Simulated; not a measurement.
Born–Oppenheimer molecular dynamics of CH₈B₂FNOSi (15 atoms, charge 0, multiplicity 1). It starts from a relaxed structure.

Level of theory: RKS PBE/6-31G.

| Property | Result |
| --- | --- |
| ensemble | NVT, Langevin thermostat |
| time step | 0.5 fs |
| steps asked | 250 |
| set temperature | 500 K |
| friction | 0.02 /fs |
| seed | 807873 |

Frames 10 fs apart, positions in Å.

Velocities at 5 fs (Å/ps):

```
B 2.16 -9.41 2.73
C 1.30 0.74 3.94
B 0.43 -4.93 1.51
F 8.98 1.00 -2.74
O -9.60 5.47 -2.61
Si 1.39 1.86 1.75
N 4.57 -2.85 -2.58
H 13.71 -10.82 -22.82
H 17.35 -21.51 -14.19
H -15.43 18.50 -0.12
H 19.36 27.77 21.52
H 19.88 -12.36 -2.09
H 8.09 15.64 5.71
H 8.46 11.65 7.70
H -19.69 15.80 -7.71
```

```xyz
15
Properties=species:S:1:pos:R:3 time_fs=5 energy_less_start_eV=0.258 T=320
B -0.886 -1.950 0.386
C 0.314 -1.581 -0.499
B -0.169 -0.473 -1.522
F -0.518 -0.807 -2.828
O -0.323 0.911 -1.228
Si -0.037 2.024 0.104
N 0.931 1.421 1.452
H -1.582 -2.890 0.057
H -1.078 -1.201 1.393
H 0.561 -2.410 -1.173
H 1.112 -1.096 0.077
H 0.801 3.103 -0.533
H -1.389 2.401 0.578
H 0.546 0.965 2.282
H 1.908 1.725 1.510
15
Properties=species:S:1:pos:R:3 time_fs=15 energy_less_start_eV=0.414 T=354
B -0.856 -2.054 0.395
C 0.360 -1.550 -0.487
B -0.189 -0.441 -1.514
F -0.415 -0.768 -2.843
O -0.423 0.930 -1.262
Si -0.034 2.030 0.112
N 0.933 1.400 1.418
H -1.548 -2.993 0.066
H -1.109 -1.406 1.494
H 0.738 -2.413 -1.083
H 1.181 -1.141 0.098
H 0.926 3.047 -0.442
H -1.407 2.584 0.614
H 0.621 1.024 2.340
H 1.868 1.738 1.492
15
Properties=species:S:1:pos:R:3 time_fs=25 energy_less_start_eV=0.532 T=365
B -0.835 -2.115 0.415
C 0.379 -1.524 -0.466
B -0.205 -0.390 -1.524
F -0.312 -0.742 -2.863
O -0.491 0.900 -1.261
Si -0.053 2.038 0.073
N 0.950 1.400 1.435
H -1.517 -2.985 0.116
H -1.166 -1.635 1.452
H 0.850 -2.371 -1.042
H 1.084 -1.078 0.165
H 0.934 3.043 -0.636
H -1.362 2.590 0.486
H 0.455 0.877 2.219
H 1.936 1.465 1.480
15
Properties=species:S:1:pos:R:3 time_fs=35 energy_less_start_eV=0.553 T=353
B -0.828 -2.131 0.424
C 0.331 -1.548 -0.458
B -0.157 -0.425 -1.546
F -0.244 -0.754 -2.885
O -0.499 0.894 -1.205
Si -0.073 2.024 0.054
N 0.865 1.387 1.392
H -1.426 -3.004 -0.040
H -1.121 -1.661 1.431
H 0.855 -2.302 -1.114
H 1.073 -0.996 0.083
H 0.627 3.072 -0.674
H -1.410 2.450 0.406
H 0.440 0.671 2.048
H 1.838 1.141 1.306
15
Properties=species:S:1:pos:R:3 time_fs=45 energy_less_start_eV=0.464 T=456
B -0.813 -2.109 0.387
C 0.356 -1.554 -0.521
B -0.157 -0.397 -1.551
F -0.145 -0.799 -2.911
O -0.490 0.835 -1.200
Si -0.126 2.016 0.009
N 0.779 1.358 1.379
H -1.429 -3.137 0.041
H -1.063 -1.488 1.484
H 0.860 -2.392 -1.089
H 1.140 -1.022 0.091
H 0.593 3.166 -0.657
H -1.492 2.364 0.659
H 0.356 0.701 2.013
H 1.768 1.236 1.183
15
Properties=species:S:1:pos:R:3 time_fs=55 energy_less_start_eV=0.748 T=244
B -0.738 -2.072 0.376
C 0.385 -1.523 -0.547
B -0.179 -0.507 -1.585
F -0.129 -0.809 -2.901
O -0.470 0.829 -1.229
Si -0.184 2.017 0.001
N 0.739 1.319 1.367
H -1.412 -3.122 0.251
H -1.167 -1.451 1.458
H 0.767 -2.375 -1.184
H 1.149 -1.030 0.182
H 0.497 3.270 -0.567
H -1.417 2.392 0.815
H 0.315 0.788 2.135
H 1.744 1.280 1.513
15
Properties=species:S:1:pos:R:3 time_fs=65 energy_less_start_eV=0.584 T=414
B -0.704 -2.013 0.418
C 0.350 -1.551 -0.532
B -0.191 -0.482 -1.555
F -0.164 -0.820 -2.909
O -0.479 0.799 -1.337
Si -0.217 2.004 0.031
N 0.712 1.322 1.316
H -1.133 -3.094 0.120
H -1.086 -1.250 1.244
H 0.897 -2.273 -1.088
H 1.116 -0.918 0.079
H 0.421 3.142 -0.702
H -1.615 2.338 0.604
H 0.116 0.944 2.041
H 1.719 1.385 1.481
15
Properties=species:S:1:pos:R:3 time_fs=75 energy_less_start_eV=0.445 T=452
B -0.731 -1.991 0.484
C 0.391 -1.565 -0.512
B -0.176 -0.460 -1.591
F -0.223 -0.858 -2.923
O -0.474 0.857 -1.382
Si -0.269 1.956 0.013
N 0.718 1.330 1.280
H -1.213 -3.104 0.557
H -1.221 -1.231 1.246
H 0.835 -2.400 -1.031
H 1.111 -0.835 -0.002
H 0.521 3.071 -0.707
H -1.698 2.102 0.319
H 0.371 1.017 2.149
H 1.741 1.404 1.339
15
Properties=species:S:1:pos:R:3 time_fs=85 energy_less_start_eV=0.668 T=384
B -0.726 -1.968 0.548
C 0.410 -1.513 -0.514
B -0.157 -0.469 -1.639
F -0.302 -0.898 -2.945
O -0.443 0.893 -1.386
Si -0.321 1.925 -0.047
N 0.781 1.393 1.282
H -1.158 -3.093 0.810
H -1.373 -1.040 1.254
H 0.918 -2.369 -0.998
H 1.171 -1.093 0.221
H 0.418 3.148 -0.543
H -1.722 2.202 0.493
H 0.510 0.938 2.101
H 1.773 1.534 1.054
15
Properties=species:S:1:pos:R:3 time_fs=95 energy_less_start_eV=0.647 T=462
B -0.715 -1.901 0.562
C 0.398 -1.468 -0.473
B -0.113 -0.464 -1.612
F -0.387 -0.950 -2.932
O -0.402 0.808 -1.408
Si -0.326 1.946 -0.044
N 0.790 1.505 1.214
H -0.900 -3.056 0.816
H -1.125 -0.823 1.123
H 0.829 -2.314 -0.993
H 1.085 -0.829 0.131
H 0.229 3.219 -0.499
H -1.654 2.131 0.607
H 0.611 0.887 1.950
H 1.812 1.571 1.169
15
Properties=species:S:1:pos:R:3 time_fs=105 energy_less_start_eV=0.635 T=492
B -0.685 -1.738 0.524
C 0.406 -1.454 -0.452
B -0.110 -0.578 -1.646
F -0.428 -1.031 -2.860
O -0.390 0.814 -1.379
Si -0.324 1.969 -0.059
N 0.860 1.570 1.203
H -0.985 -2.906 0.743
H -1.286 -1.036 1.220
H 0.952 -2.270 -0.835
H 1.061 -0.683 -0.045
H 0.140 3.254 -0.751
H -1.700 1.812 0.460
H 0.587 0.889 1.869
H 1.812 1.919 1.137
15
Properties=species:S:1:pos:R:3 time_fs=115 energy_less_start_eV=0.597 T=469
B -0.748 -1.688 0.562
C 0.495 -1.432 -0.455
B -0.127 -0.490 -1.590
F -0.450 -1.144 -2.826
O -0.398 0.744 -1.377
Si -0.327 1.999 -0.095
N 0.937 1.653 1.160
H -1.229 -2.821 0.665
H -1.346 -0.873 1.155
H 0.963 -2.333 -0.779
H 1.269 -0.861 0.085
H -0.105 3.364 -0.776
H -1.755 1.815 0.429
H 0.802 0.847 1.772
H 1.843 2.064 1.306
```

Of the whole run (125 fs, mean temperature of the second half 463 K): A run of 0.12 ps of so small a system gives no equilibrium averages. Limits of this set-up: no polarisation functions.

Time of the run: 16 min on 2 threads of Arm Neoverse N1, on a shared host, peak memory 0.14 GiB.
